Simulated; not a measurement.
Reactions of C$_{3}$H$_{9}$NS, SMILES `CSCCN`.

Gas-phase electronic energies from the program, PBE0-D4/def2-TZVP geometries. CCSD(T)/CBS adds triple-zeta CCSD(T) − MP2 to the extrapolated MP2 energy (def2 sets, frozen cores). This one scheme is used for every species. No spin–orbit coupling; open shells (•) take unrestricted orbitals. Elements past krypton have def2 core potentials. For Sn outer-core shells are correlated without core-valence functions, which leaves a few kJ/mol of doubt a bond. Each species was taken in one conformer, which may not be the lowest.

Order these by ΔE at CCSD(T)/CBS, lowest first. (An estimate is asked.)
A. `CSCCN` + H₂ → `CCSC` + NH₃
B. `CSCCN` → `[CH2]N`• + `[CH2]SC`•
C. `CSCCN` + H₂O → `NCCO` + CH₃SH
D. `CSCCN` + `[SnH4]` → `CS[CH2][SnH3]` + CH₃NH₂
E. `CSCCN` → `[CH2]` (triplet) + `NCCS`
F. `CSCCN` + NH₃ → `NCN` + `CSC`
G. `CSCCN` + H₂S → `CSCCS` + NH₃
H. `CSCCN` + H₂S → `NCS` + `CSC`

A (-21.8 kcal/mol), G (-6.1 kcal/mol), D (-2.9 kcal/mol), H (+5.8 kcal/mol), F (+7.8 kcal/mol), C (+11.9 kcal/mol), B (+81.9 kcal/mol), E (+103.1 kcal/mol).

Largest T1 diagnostic: 0.018, for `[CH2]SC`•.

Wall-clock times of runs on species here (2 to 14 atoms): PBE0-D4/def2-TZVP relaxation (19 runs), 0.15 to 79 s each; PBE0-D4/def2-TZVP vibrational analysis (18 runs), 0.15 s to 4.9 min each. They ran on 2 to 4 threads of various AMD EPYC, Arm Neoverse and Intel Xeon processors (where recorded). Some hosts were shared, so the times are rough. The program was a development build.
